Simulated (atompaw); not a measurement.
**Logarithmic derivatives: Pa (Z = 91), PAW (atompaw)**

atompaw 4.2.0.5 input, output lines left out:

```
Pa 91
GGA-PBE scalarrelativistic loggrid 2001 logderivrange -2 5 176
7 7 6 5 0 0
7 0 1.5
7 1 0
6 2 1.5
5 3 2
0 0 0
c
c
c
c
c
c
v
c
c
c
c
c
v
c
c
c
v
c
v
3
3.00 2.25 2.05 2.15
y
0.3
n
y
0.5
n
y
0.25
n
y
2.05
n
custom polynom vanderbiltortho sinc
bessel
3.00
3.00
3.00
3.00
3.00
3.00
1.45
1.45
```

The phase is arctan(r·u′/u) with u = r·R(r), unwrapped; energies in Ry, scanned from -2 to 5 Ry. A pole is an energy at which the radial function vanishes at the test radius. The pseudo phase is shifted by a multiple of π to meet the all-electron one at the reference energy, and phase errors are pseudo minus all-electron; the curves can meet again beyond the range given. Levels narrower than the energy grid can be missing from the lists of poles.

```csv
channel,radius (bohr),reference energy (Ry),"poles, all-electron","poles, pseudo",unbroken range about the reference energy with phases within 0.05 rad,phase error 1 Ry above the reference energy (rad)
s,3.01,-0.29,2.67,2.62,below 4.1,-0.000
p,3.01,-0.08,"-1.34, 4.46","-1.34, 4.33",the whole range,-0.000
d,3.01,-0.16,0.97,0.97,below 3.4,-0.000
f,3.01,-0.14,"0.01, 4.06","0.01, 4.07",the whole range,+0.000
```

Note: ghost states, extra bound levels that the all-electron valence spectrum of the same l lacks: s at -49.3 eV, p at -22.0 eV. A true bound ghost makes a file unfit for plane-wave use.

Phases in the d channel:

| E (Ry) | all-electron | pseudo |
| --- | --- | --- |
| -2.00 | 1.303 | 1.303 |
| -1.52 | 1.246 | 1.246 |
| -1.04 | 1.130 | 1.130 |
| -0.56 | 0.769 | 0.769 |
| -0.08 | -0.725 | -0.725 |
| 0.40 | -1.379 | -1.379 |
| 0.88 | -1.551 | -1.551 |
| 1.36 | -1.641 | -1.641 |
| 1.84 | -1.715 | -1.715 |
| 2.32 | -1.801 | -1.802 |
| 2.80 | -1.943 | -1.948 |
| 3.28 | -2.304 | -2.334 |
| 3.76 | -3.465 | -3.565 |
| 4.24 | -4.237 | -4.278 |
| 4.72 | -4.461 | -4.485 |

The atompaw run behind this took 10 s on one thread (processor not recorded).
